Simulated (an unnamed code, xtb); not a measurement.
**C3H8GeN2: 5 structures ranked**

5 gas-phase structures of C3H8GeN2, from a drawn sample of its isomers (lower ones may exist). Each was relaxed with GFN2-xTB; where two conformers were screened, the lower at r2SCAN-D4/def2-SVP is listed:

A. `C[N](C)[GeH2][C]#N`, a singlet
B. `CC#[C][GeH]([NH2])[NH2]`, a singlet
C. `[GeH3][N]1CCC=N1`, a singlet
D. `CC[NH][GeH2][C]#N`, a singlet
E. `N#CC[CH2][GeH2][NH2]`, a singlet

Task: Estimate their order in r2SCAN-D4/def2-SVP energy at these geometries, lowest first.

Result: Calculated order at r2SCAN-D4/def2-SVP: E (0.0), D (3.1), A (10.4), B (12.0), C (22.0) kcal/mol.

Energies above the lowest of each column, in kcal/mol; the last columns are at PBE-D3(BJ)/def2-SVP geometries and were run for some of them only (a dash: not run or not comparable):

```csv
structure,GFN2-xTB,HF/STO-3G,r2SCAN-D4/def2-SVP,PBE-D3(BJ)/def2-SVP,CCSD(T)/def2-SVP + ΔMP2/def2-TZVPP
E,14.7,13.1,0.0,0.0,0.0
D,17.2,0.0,3.1,3.7,3.7
A,21.1,4.3,10.4,10.8,11.4
B,26.0,36.8,12.0,14.4,–
C,0.0,18.4,22.0,–,–
```

CCSD(T)/def2-SVP + ΔMP2/def2-TZVPP puts E lowest of those it was run on; GFN2-xTB picks C, HF/STO-3G picks D. Flexible structures stand in one conformer each, not always the lowest. Frequencies (GFN2-xTB) were run for A, D, E alone. The ΔMP2 step shifts differences by up to 3.1 kcal/mol, which makes them less sure. ΔMP2 is the change of the MP2 energy from the smaller to the larger basis.

Over these structures GFN2-xTB departs from r2SCAN-D4/def2-SVP by 11.3 kcal/mol on average once a common shift is removed. The r2SCAN-D4/def2-SVP energy: about 2 s on a shared host (unnamed code).

Hardware for the timed runs behind this: 4 threads of Arm Neoverse V1. The machines were shared, and the unnamed code was a development build.
